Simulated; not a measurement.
Someone proposes this structure and relaxes it. [YF3]+ (intended: bonds Y1–F2, Y1–F3, Y1–F4), bond Y1-F2 stretched by 0.5 A.

```xyz
4

Y      0.1066     0.0651    -0.0036
F     -1.8878    -1.1532     0.0638
F      0.1238     1.7615    -0.7110
F      1.6573    -0.6735     0.6507
```
Charge +1, spin multiplicity 2.

Problem. What does the optimisation end at, by PBE0/def2-TZVP with def2 ECPs, unrestricted?

Solution. After 7 energy evaluations the energy has fallen by 6.37 kcal/mol and the intended bonds are there. The end point (C2v): not proven a minimum (small imaginary modes left: 34i cm⁻¹).

Final geometry:
```xyz
4

Y      0.1181     0.0721    -0.0039
F     -2.1118    -1.2901     0.0714
F      0.2196     1.8431    -0.7239
F      1.7741    -0.6253     0.6564
```

Another start of this set ends 12.9 kcal/mol lower at this level (same bonds; that end against this one: F–Y 1.90/2.09 against 1.91/2.61 Å; sorted bond angles differing by up to 58°, perhaps another electronic state; Cs). At the end point <S²> = 0.75. Spin–orbit coupling is left out, which matters for heavy atoms. The multiplicity was held at 2; other spin states were not compared, and one may lie lower. Bonds are judged by distance (1.2 times the sum of covalent radii, 1.32 for bridging hydrogen, 1.5 where pieces are held stiffly; atoms across a flat four-ring of two O, N, S or halogen bridges, and doubly bridged s-block atoms, are not joined).

The first relaxation and Hessian took roughly 4 core-minutes.
